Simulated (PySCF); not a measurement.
**Atomic charges by several schemes**

Species: C₉H₇ (charge -1).
Z-matrix (Å and degrees, GFN2-xTB geometry), rows numbered from 1:
```
C 
C   1  1.4038
C   2  1.3758  1  120.90
C   3  1.3970  2  119.81  1     0.09
C   4  1.4003  3  133.45  2   179.97
C   5  1.3927  4  107.74  3  -179.90
C   6  1.3927  5  110.00  4    -0.03
C   7  1.4005  6  107.70  5    -0.01
C   1  1.3757  2  120.89  3    -0.10
H   1  1.0878  2  118.95  3   179.91
H   2  1.0880  1  118.96  3  -179.99
H   3  1.0887  2  120.01  1  -179.96
H   5  1.0818  4  126.30  3     0.06
H   6  1.0853  5  124.96  4   179.98
H   7  1.0822  6  126.08  5   179.94
H   9  1.0883  1  120.02  2   179.99
```

Density: PBE0/pcSseg-1 (PySCF); schemes: Mulliken, IAO, Hirshfeld and ESP-fitted. Isolated species at its GFN2-xTB geometry, gas phase. The pcSseg-1 basis has no diffuse functions, a weakness for an anion.

**Question.** Do the Mulliken, IAO, Hirshfeld and ESP-fitted schemes agree on where the charge is highest?

**Answer.** The schemes don't all agree: Mulliken H10 and H11 (+0.025); IAO H12 and H16 (+0.111); Hirshfeld H12 and H16 (+0.014); ESP-fitted C4 (+0.335).

**Question.** Which atoms carry the lowest charge in the Mulliken, IAO, Hirshfeld and ESP-fitted schemes?

**Answer.** The schemes don't all agree: Mulliken C8 (-0.146); IAO C5 and C7 (-0.306); Hirshfeld C5 and C7 (-0.171); ESP-fitted C5 (-0.706).

**Question.** Give the atomic charges in each scheme.

**Answer.** In e:

```csv
atom,environment,Mulliken,IAO,Hirshfeld,ESP-fitted
C1,aromatic CH carbon,-0.129,-0.224,-0.124,-0.241
C2,aromatic CH carbon,-0.129,-0.224,-0.124,-0.215
C3,aromatic CH carbon,-0.053,-0.187,-0.099,-0.392
C4,ring-fusion aromatic carbon,-0.145,-0.048,-0.058,+0.335
C5,aromatic CH carbon,-0.129,-0.306,-0.171,-0.706
C6,aromatic CH carbon,-0.125,-0.211,-0.134,-0.022
C7,aromatic CH carbon,-0.128,-0.306,-0.171,-0.676
C8,ring-fusion aromatic carbon,-0.146,-0.048,-0.058,+0.283
C9,aromatic CH carbon,-0.052,-0.187,-0.099,-0.370
H10,aromatic hydrogen,+0.025,+0.106,+0.006,+0.112
H11,aromatic hydrogen,+0.025,+0.106,+0.006,+0.107
H12,aromatic hydrogen,+0.007,+0.111,+0.014,+0.149
H13,aromatic hydrogen,-0.017,+0.102,-0.003,+0.198
H14,aromatic hydrogen,+0.005,+0.103,+0.003,+0.099
H15,aromatic hydrogen,-0.017,+0.102,-0.003,+0.191
H16,aromatic hydrogen,+0.007,+0.111,+0.014,+0.149
```

Mean size of the charges over all atoms: ESP-fitted 0.265 e, IAO 0.155 e, Mulliken 0.071 e, Hirshfeld 0.068 e. Each set sums to the total charge, -1, to within 0.001 e. The Mulliken scheme counts on each atom the diagonal of the density matrix times the overlap matrix over that atom's basis functions. The ESP scheme is a least-squares fit of atom-centred charges to the potential on four shells outside the van der Waals surface, with the total charge fixed.

**Question.** Sum the charges by element.

**Answer.** 
```csv
element,atoms,Mulliken,IAO,Hirshfeld,ESP-fitted
C,9,-1.035,-1.740,-1.038,-2.006
H,7,+0.035,+0.741,+0.038,+1.005
```

**Question.** How closely do the schemes follow one another over all atoms?

**Answer.** Correlation coefficient and root-mean-square difference: IAO with Hirshfeld 0.99, 0.096 e; Mulliken with Hirshfeld 0.83, 0.039 e; IAO with ESP-fitted 0.83, 0.207 e; Hirshfeld with ESP-fitted 0.81, 0.268 e; Mulliken with IAO 0.81, 0.116 e; Mulliken with ESP-fitted 0.38, 0.301 e.

Timing: the PBE0/pcSseg-1 NMR shielding run behind this (16 atoms in its input) took 38 s of wall time on one thread (processor not recorded).
